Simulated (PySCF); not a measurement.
## Electronic absorption of C2H12O2SSi3

Compound: C2H12O2SSi3.
SMILES: `CS(=O)(=O)C([SiH3])([SiH3])[SiH3]`

Method used: TDDFT CAM-B3LYP/def2-SVPD, vertical, gas phase, core orbitals frozen in the response in PySCF 2.14.0, density-fitted response routines. Isolated species at its PBE0-D3(BJ)/def2-SVP geometry, gas phase. Torsions of this conformer, `[CH3:1][S:2](=[O:3])(=[O:4])[C:5]([SiH3:6])([SiH3:7])[SiH3:8]`: C1–S2–C5–Si6 160°.

```
state  E (eV)  ν̃ (cm⁻¹)       f   main configurations (H = HOMO, L = LUMO)
   S1    7.77      62680  0.0026        H→L+2 (26%), H→L (24%), H→L+4 (10%)
   S2    7.91      63800   0.012  H-1→L (28%), H-1→L+1 (18%), H-1→L+2 (12%)
   S3    7.93      64000   0.094                      H→L (55%), H→L+6 (8%)
   S4    7.99      64430  0.0095  H-1→L (38%), H-1→L+6 (17%), H-1→L+4 (16%)
   S5    8.10      65360  0.0074      H→L+6 (21%), H→L+2 (20%), H→L+1 (19%)
   S6    8.17      65890   0.024   H-1→L+2 (39%), H-1→L+6 (11%), H-1→L (9%)
   S7    8.21      66250   0.039    H-2→L (34%), H-2→L+1 (20%), H-3→L (10%)
   S8    8.33      67190  0.0005                   H→L+4 (31%), H→L+7 (23%)
   S9    8.37      67530   0.010                 H-1→L+4 (14%), H-2→L (13%)
  S10    8.43      67960  0.0082                 H-3→L (19%), H-2→L+4 (14%)
```

Triplets, Tamm–Dancoff:

```tsv
state	E (eV)	λ (nm)	main configurations (H = HOMO, L = LUMO)
T1	7.40	167.5	H→L+4 (22%), H→L+2 (14%), H→L+3 (13%)
T2	7.54	164.4	H→L (40%), H→L+2 (15%), H→L+6 (13%)
T3	7.60	163.0	H-1→L (30%), H-1→L+2 (15%), H-1→L+1 (10%)
T4	7.65	162.1	H-1→L+6 (21%), H-1→L+4 (19%), H-1→L (11%)
```

The lowest singlet comes at 160 nm (750 kJ/mol) in the vacuum ultraviolet; it is very weak; its leading configuration is HOMO→LUMO+2 (26%). The strongest level in the table is S3 at 7.93 eV (156 nm, f = 0.094). Löwdin shares by element: HOMO oxygen 53%, carbon 14% or more, sulfur 11% (atoms not listed hold the other 23%); LUMO silicon 36%, sulfur 9% (atoms not listed hold the other 55%). Of the 10 states listed, 5 reach f = 0.01 and 1 stays under 0.0005. Weighted by f, the mean energy of these states is 8.06 eV. The listed states span 0.65 eV, and the widest gap between neighbours is 0.14 eV (S1 to S2). The vertical ionisation energy (ΔSCF) is 10.47 eV, 2.04 eV above S10. The window holds the lowest 10 singlets.

Timing: the TDDFT CAM-B3LYP/def2-SVPD run behind this (20 atoms in its input) took 23 min (wall time) on one thread of Arm Neoverse N1, with a peak memory of 1.4 GiB. The host was shared with other jobs.
